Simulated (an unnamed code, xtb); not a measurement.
## Relative energy of two isomers of C5H4FNO

Structure X is `O=C1CC(F)=CC=N1`, a singlet and structure Y is `N#CC1=CC[C@H](F)O1`, a singlet. Both are isolated molecules in the gas phase, relaxed with PBE-D3(BJ)/def2-SVP; the shapes shown needn't be the lowest conformers.

X (Å):

```tsv
atom	x (Å)	y (Å)	z (Å)
C	1.1832	-0.5762	0.7741
C	0.4801	-1.9468	0.8997
C	-1.0016	-1.8724	0.8359
C	-1.6373	-0.7525	0.4120
C	-0.8004	0.3718	0.0111
F	-1.6655	-2.9759	1.1889
N	0.4924	0.4760	0.1366
O	2.3136	-0.4265	1.1998
H	0.8254	-2.4407	1.8306
H	0.8447	-2.5956	0.0683
H	-2.7312	-0.7024	0.3296
H	-1.3212	1.2319	-0.4567
```

Y (Å):

```xyz
12

C    -2.4983   -2.0791    0.6699
C    -1.1937   -1.5091    0.5994
C    -0.1083   -1.7622    1.3709
C     1.0205   -0.9243    0.8390
C     0.2881    0.0152   -0.1366
F     0.0738    1.2395    0.4596
N    -3.5644   -2.5651    0.7403
O    -0.9741   -0.5811   -0.4028
H    -0.0659   -2.4688    2.2063
H     1.7844   -1.5449    0.3207
H     1.5445   -0.3240    1.6104
H     0.7883    0.1953   -1.1098
```

Runs give these differences E(Y) − E(X): GFN2-xTB +0.478 eV; HF/STO-3G −0.968 eV (at GFN2-xTB geometries); r2SCAN-D4/def2-SVP +0.553 eV (at GFN2-xTB geometries).

Task: Estimate E(Y) − E(X) at the level CCSD(T)/def2-SVP + ΔMP2/def2-TZVPP.

Result: Calculated at CCSD(T)/def2-SVP + ΔMP2/def2-TZVPP: E(Y) − E(X) = +0.105 eV, so structure X lies lower.

The same difference at several levels:

```
                             level             geometry  E(Y) − E(X) (eV)  departure from the last row (eV)  job, with rough time for the two
                          GFN2-xTB             GFN2-xTB              +0.478                            +0.374                      optimisation
                         HF/STO-3G             GFN2-xTB              −0.968                            −1.073              single point, 0.38 s
                r2SCAN-D4/def2-SVP             GFN2-xTB              +0.553                            +0.448               single point, 3.8 s
               PBE-D3(BJ)/def2-SVP  PBE-D3(BJ)/def2-SVP              +0.577                            +0.472                optimisation, 31 s
                       HF/def2-SVP  PBE-D3(BJ)/def2-SVP              +0.241                            +0.136           part of the CCSD(T) run
                      MP2/def2-SVP  PBE-D3(BJ)/def2-SVP              +0.016                            −0.089           part of the CCSD(T) run
                  CCSD(T)/def2-SVP  PBE-D3(BJ)/def2-SVP              +0.109                            +0.004                      single point
CCSD(T)/def2-SVP + ΔMP2/def2-TZVPP  PBE-D3(BJ)/def2-SVP              +0.105                                                  single point, 72 s
```

As drawn, Y has 1 C≡N, 2 C–O in place of 1 C=O, 1 C=N, 1 C–N. Structure X has a 6-membered ring, Y a 5-membered ring.

HF/STO-3G puts the two in the other order. MP2/def2-SVP finds them nearly level. The largest departure from CCSD(T)/def2-SVP + ΔMP2/def2-TZVPP is that of HF/STO-3G, 1.073 eV. The last row adds to CCSD(T) the change of the MP2 difference between the two basis sets, here −0.004 eV.

With thermal terms from frequencies at re-optimised GFN2-xTB minima (ideal gas, soft modes damped towards free rotors, one conformer each, 298.15 K, 1 atm): the zero-point term adds +0.022 eV; ΔH is +0.127 and ΔG +0.124 eV.

The correlated steps freeze 8 core orbitals. Mirror images aren't counted in ΔG. Programs: unnamed code, xtb 6.7.1; the last row on 4 threads of Arm Neoverse V1 on a shared host.
